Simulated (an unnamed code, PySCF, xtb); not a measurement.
Series HO-SiH2-X, proton removed: substituent effects on one reactive site. All species are isolated molecules in the gas phase. One relaxed conformer stands for each flexible species; it need not be the lowest. The site is fixed along the series; a substituent can offer a better one. Strings in code marks are SMILES. Quantity: gas-phase deprotonation enthalpy at 298 K. Enthalpy corrections at 298 K come from GFN2-xTB frequencies (xtb). Level 1: PBE-D3(BJ)/def2-TZVPD // CAM-B3LYP-D3(BJ)/def2-TZVPD (PySCF). Level 2: frozen-core CCSD(T)/def2-TZVPD // CAM-B3LYP-D3(BJ)/def2-TZVPD (unnamed code).

```csv
case,level 1 (kcal/mol),level 2 (kcal/mol)
"X = bromo, proton removed: `[O-][SiH2]Br`",338.8,341.7
"X = carbamoyl, proton removed: `NC(=O)[SiH2][O-]` (H–N–C–Si torsion 180°, O–C–Si–O torsion 180°)",341.8,343.7
"X = silyl, proton removed: `[O-][SiH2][SiH3]`",344.9,withheld
"X = ethynyl, proton removed: `C#C[SiH2][O-]`",347.8,350.6
"X = vinyl, proton removed: `C=C[SiH2][O-]` (C–C–Si–O torsion 0°)",351.4,354.2
"X = hydroxy, proton removed: `[O-][SiH2]O` (O–Si–O–H torsion 180°)",352.8,356.2
"X = methyl, proton removed: `C[SiH2][O-]`",354.8,357.5
```

Problem. Fit level 2 = a + b·x to the 6 complete rows by least squares, with x = level 1 in kcal/mol. Give a, b and the rms residual, and predict the withheld value.

Solution. Means of the 6 rows: x̄ = 347.9, ȳ = 350.65 kcal/mol. Σ(x − x̄)² = 203.9 and Σ(x − x̄)(y − ȳ) = 210.73, so b = 1.033 and a = ȳ − b·x̄ = -8.73 kcal/mol. The rms residual is 0.40 kcal/mol. At x = 344.9 the line gives 347.6 kcal/mol. The run for X = silyl, proton removed: `[O-][SiH2][SiH3]` gave 348.4 kcal/mol, so the line is off by 0.8 kcal/mol, about twice the rms residual.

Codes: unnamed code, PySCF, xtb.
